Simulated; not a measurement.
A nudged elastic band was laid between two geometries of CH7AlN2 + ClH (13 atoms, charge 0, multiplicity 1).

Computed with an electronic-structure code, RKS B3LYP-D4/def2-SVP.

* movable images: 9
* climbing image: yes
* spring: 5.0 eV/Å²
* optimiser: quadratic models (default)
* start path: through a guess of the saddle point
* force threshold: 0.03 eV/Å
* iteration limit: 53
* end points: relaxed

First end point:

```xyz
13
Properties=species:S:1:pos:R:3
Al -0.468 -0.252 -0.147
C 0.091 1.627 -0.009
N -1.325 -1.031 1.205
N -0.343 -1.108 -1.704
H 2.524 0.673 0.801
Cl 2.629 -0.611 0.896
H -0.733 2.306 -0.291
H 0.935 1.867 -0.680
H 0.384 1.904 1.019
H -1.696 -1.976 1.213
H -1.461 -0.608 2.117
H -0.647 -2.059 -1.890
H 0.110 -0.732 -2.531
```

Last end point:

```xyz
13
Properties=species:S:1:pos:R:3
Al 0.114 -1.256 0.090
C 0.571 1.995 0.083
N -1.128 -1.169 1.344
N -0.237 -1.277 -1.643
H 1.608 1.811 0.397
Cl 2.136 -1.395 0.697
H 0.388 1.494 -0.880
H 0.398 3.076 -0.028
H -0.117 1.590 0.840
H -2.131 -1.130 1.194
H -0.923 -1.166 2.338
H -1.157 -1.232 -2.069
H 0.478 -1.340 -2.361
```

(1) Which bonds break or form, and what moves?

(2) What energy profile does the band end with?

(3) What is the geometry of the highest image?

(4) What are the harmonic wavenumbers there?

Results:

(1) Bonds broken: Al1–C2, H5–Cl6. Bonds formed: Al1–Cl6, C2–H5. CH7AlN2 + ClH becomes AlClH4N2 + CH4.

(2) The forces met the threshold. The highest image is number 3 of 0 to 10, 0.32 eV above the first end and 2.14 eV above the last; the last end lies 1.82 eV below the first. A vibrational analysis at the climbing image gives one clearly imaginary mode, 577i cm⁻¹: a first-order saddle point. The orbitals stay closed-shell, which can raise the energy where a bond breaks towards radicals; this wasn't checked here.

```csv
image,path coordinate (Å),energy (eV),Al1–C2 (Å),H5–Cl6 (Å),Al1–Cl6 (Å)
0,0.00,0.00,1.97,1.29,3.29
1,0.75,0.02,1.97,1.29,3.23
2,1.50,0.12,1.98,1.30,3.01
3,2.25,0.32,2.05,1.44,2.56
4,2.85,-0.70,2.29,1.93,2.30
5,3.45,-1.45,2.69,2.33,2.16
6,4.05,-1.66,3.01,2.59,2.13
7,4.66,-1.75,3.22,2.76,2.12
8,5.26,-1.80,3.30,2.93,2.12
9,5.86,-1.81,3.29,3.09,2.12
10,6.46,-1.82,3.28,3.26,2.12
```

(3) 
```xyz
13
Properties=species:S:1:pos:R:3
Al -0.124 -0.401 -0.051
C 0.275 1.595 0.174
N -1.192 -0.934 1.263
N -0.175 -1.143 -1.668
H 1.553 0.572 0.278
Cl 2.397 -0.592 0.383
H -0.602 1.886 -0.438
H 1.098 2.197 -0.250
H 0.096 1.941 1.205
H -1.525 -1.888 1.368
H -1.414 -0.398 2.095
H -1.022 -1.464 -2.124
H 0.635 -1.372 -2.234
```

(4) 577i, 93, 107, 148, 190, 205, 223, 272, 280, 349, 367, 419, 503, 535, 647, 669, 736, 851, 872, 913, 1248, 1388, 1431, 1519, 1527, 1585, 2999, 3076, 3121, 3575, 3582, 3661, 3670 cm⁻¹.

Time of the run: 4.8 min on 2 threads of AMD EPYC 9R14 (Zen 4) (shared host), peak memory 0.3 GiB.
